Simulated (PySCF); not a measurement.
Unrelated species, one level of theory. Level of theory: TDDFT PBE0/def2-SVPD, vertical, gas phase, core orbitals frozen in the response in PySCF 2.14.0, density-fitted response routines. Geometries: PBE0-D3(BJ)/def2-SVP; one conformer of each isolated species. Triplets are in the Tamm–Dancoff approximation. Relativistic effects are left out although some hold elements past zinc.

**Question.** Rank by computed HOMO–LUMO gap, highest first.
A. `C[S][Cu]<-[NH3]`
B. `C=COC(=O)COC(F)F`
C. `S=C=CBr`
D. `CCP(CC)CC`
E. `[CH3][Ge]([CH3])([CH3])[GeH3]`

**Answer.** E (7.68 eV), D (7.09 eV), B (6.83 eV), A (4.09 eV), C (3.58 eV).

| SMILES | gap (eV) | first f ≥ 0.01 (nm) | T1 (eV) | S1 (eV) | HOMO (eV) | S1 mainly |
| --- | --- | --- | --- | --- | --- | --- |
| [CH3][Ge]([CH3])([CH3])[GeH3] | 7.68 | 187 | 6.37 | 6.64 | -7.44 | H→L (99%) |
| CCP(CC)CC | 7.09 | 203 | 5.23 | 6.11 | -6.26 | H→L+1/L+2 (98%) |
| C=COC(=O)COC(F)F | 6.83 | 202 | – | 5.76 | -7.85 | H-1→L (84%) |
| C[S][Cu]<-[NH3] | 4.09 | 304 | 3.05 | 3.15 | -5.00 | H→L (97%) |
| S=C=CBr | 3.58 | 234 | 1.53 | 1.92 | -6.67 | H→L (99%) |

H and L stand for HOMO and LUMO; a dash means that no computed state gives the value. A slash joins orbitals within 0.01 eV of each other, whose weights are summed (≥ marks a lower bound).

- `[CH3][Ge]([CH3])([CH3])[GeH3]`: Löwdin shares by element: HOMO germanium 59%, carbon 13% or more (atoms not listed hold the other 28%); LUMO germanium 38%, hydrogen 12% or more (atoms not listed hold the other 50%).
- `CCP(CC)CC`: Löwdin shares by element: HOMO phosphorus 59%, carbon 30% or more; LUMO (one of a set within 0.03 eV) carbon 31% or more (atoms not listed hold the other 69%).
- `C=COC(=O)COC(F)F`: Löwdin shares by element: HOMO carbon 66% or more, oxygen 23% or more; LUMO carbon 55% or more, oxygen 21% or more (atoms not listed hold the other 24%).
- `C[S][Cu]<-[NH3]`: for S1 the Löwdin share of copper is 12% in HOMO and 47% in LUMO.
- `S=C=CBr`: Löwdin shares by element: HOMO carbon 42%, sulfur 35%, bromine 22%; LUMO carbon 45%, sulfur 38%, bromine 15%.

Time and hardware: 5 timed runs behind this (TDDFT PBE0/def2-SVPD; inputs of 5 to 22 atoms) took 22 s to 3.2 min of wall time each (median 88 s), on one thread of Intel Xeon Platinum 8259CL or Intel Xeon at 2.5 GHz (where recorded). Some hosts were shared with other jobs, which can slow a run.
